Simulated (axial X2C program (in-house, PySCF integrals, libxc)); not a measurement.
**Low determinants of Db⁺**

Calculated with an axial X2C code built on PySCF integrals, basis dyall-cv3z (cores contracted in-house), spin-free (one-electron X2C) and two-component (2c, atomic mean-field Coulomb and Gaunt terms). Energies in eV from the lowest row of each column (rows without correlated energies are left out; n/a marks j-coupled starts, which PBE0 does not hold); electrons by l are Mulliken totals of the Hartree–Fock solution, and PBE0 can relax to another configuration under the same block occupation. Coupled cluster uses truncated natural virtuals with an MP2 remainder. Frozen shells in the correlated columns: 5 s, 4 p, 3 d, 2 f.

The low spin-free determinants:

```tsv
electrons by l	M_S, M_L	HF	MP2	CCSD(T)	PBE0
s14 p30 d32 f28	1, 2	0.01	0.00	0.00	0.04
s13.9 p30 d32 f28	1, 3	0.00	0.00	0.00	0.15
s13.9 p30 d32.1 f28	1, 0	0.08	0.16	0.08	0.00
s13.9 p30 d32.1 f28	1, 1	0.46	0.35	0.17	0.26
s14 p30 d32 f28	1, 1	0.54	0.38	0.22	0.34
s14 p30 d32 f28	0, 2	0.56	0.44	0.29	0.41
s13.6 p30 d32.4 f28	1, 0	0.16	0.51	0.33	0.18
```

And the two-component ones:

```
 electrons by l  2M_J    HF   MP2  CCSD(T)  PBE0
s14 p30 d32 f28     4  0.00  0.00     0.00  0.00
s14 p30 d32 f28     2  0.06  0.06     0.02  0.02
```

Tabulated ground level (NIST Atomic Spectra Database, from theory): J = 2; in such heavy atoms levels mix terms and configurations.

Spin-free rows of one term, and 2c rows of one J level, should be degenerate; broken spherical symmetry, the missing current term of PBE0 and determinants that mix terms or J levels spread them. The search is wide but not exhaustive and can miss a configuration; gaps between s and d configurations can be off by some tenths of an eV with this basis and core.

The run took 6.9 min on 1 thread of Arm Neoverse V2 (shared host).
